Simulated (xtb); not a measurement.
CH3O3Re, charge -1, doublet, at a GFN2-xTB geometry (such geometries of metal compounds can be far from the true shape) (the multiplicity is a formal guess), atoms displaced at random by about 0.06 Å a coordinate; GFN2-xTB (xtb).

A correct input:

xtb was given this input:
```
$ xtb mol.xyz --gfn 2 --chrg -1 --uhf 1 --opt --json

# file mol.xyz
8

Re     0.16198569    -0.00380693    -0.11050520
O      1.38052636     0.84108725    -0.63253351
O      0.70415560    -1.24050779     1.05838505
O     -1.43086042    -0.66399390    -0.64502985
C     -0.86435079     1.78841849     0.65366463
H     -0.22576840     2.36300375     1.26803600
H     -1.79431146     1.51601350     1.17706542
H     -1.29199498     2.35414245    -0.30373238
```

It converges to -19.32536 Eh.

Edit:
```diff
-$ xtb mol.xyz --gfn 2 --chrg -1 --uhf 1 --opt --json
+$ xtb mol.xyz --gfn 2 --chrg -1 --uhf 1 --opt --optimise --json
```

Question: What does the program do after this edit?

Answer: An option is misspelt. The program ignores the option; the run is otherwise unchanged.

Edit:
```diff
-$ xtb mol.xyz --gfn 2 --chrg -1 --uhf 1 --opt --json
+$ xtb mol.xyz --gfn 2 --chrg -1 --uhf 1 --opt --cycles 2 --json
```

Question: What does the program do after this edit?

Answer: --cycles 2 stops the optimiser early. The run doesn't converge: `*** FAILED TO CONVERGE GEOMETRY OPTIMIZATION IN 2 ITERATIONS ***`.

Edit:
```diff
-$ xtb mol.xyz --gfn 2 --chrg -1 --uhf 1 --opt --json
+$ xtb mol.xyz --gfn 3 --chrg -1 --uhf 1 --opt --json
```

Question: What does the program do after this edit?

Answer: --gfn 3 names no method. The program accepts it and gives the same energy as the correct input, -19.32536 Eh, so here the slip does no harm.
